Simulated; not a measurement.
```yaml
crystal:
  periodic: [false, false, false]
  atoms:
    - {symbol: Se, position_ang: [-2.099842, 0.168937, 0.231321]}
    - {symbol: Se, position_ang: [0.433316, -3.298056, -0.005377]}
    - {symbol: Se, position_ang: [0.947037, 2.057746, -0.488086]}
    - {symbol: Se, position_ang: [-1.267615, 2.206179, 0.519141]}
    - {symbol: Se, position_ang: [1.680425, 0.162280, 0.536951]}
    - {symbol: Se, position_ang: [0.306678, -1.297086, -0.793949]}
basis:
  gaussian: {orbitals: def2-SVP, initial_orbitals: start.molden}
total_charge: 1
magnetization: {spin_polarized: true, initial_magnetization: 1}
hamiltonian: {xc: {name: wB97M-V}}
scf: {omitted_lower_state_checks: [starts]}
output: {orbitals: {seedname: orbitals}}
```

The file start.molden holds the orbitals of an earlier run on this structure, at another level or in another basis.

```sh
$ dft run in.yaml --threads 4 --pin off --events-out ev --progress --plain --max-ram 4787MiB
```

**Question.** Does this run fit into the memory that it is given?

**Answer.** No. It has 192 basis functions, and the program plans for 6 GiB where 5 GiB are given.

Cost: the wB97M-V/def2-SVP single point behind this (6 atoms in its input) lasted 1.6 s of wall time on 4 threads of Arm Neoverse V1. The host was shared with other jobs. The program was a development build.
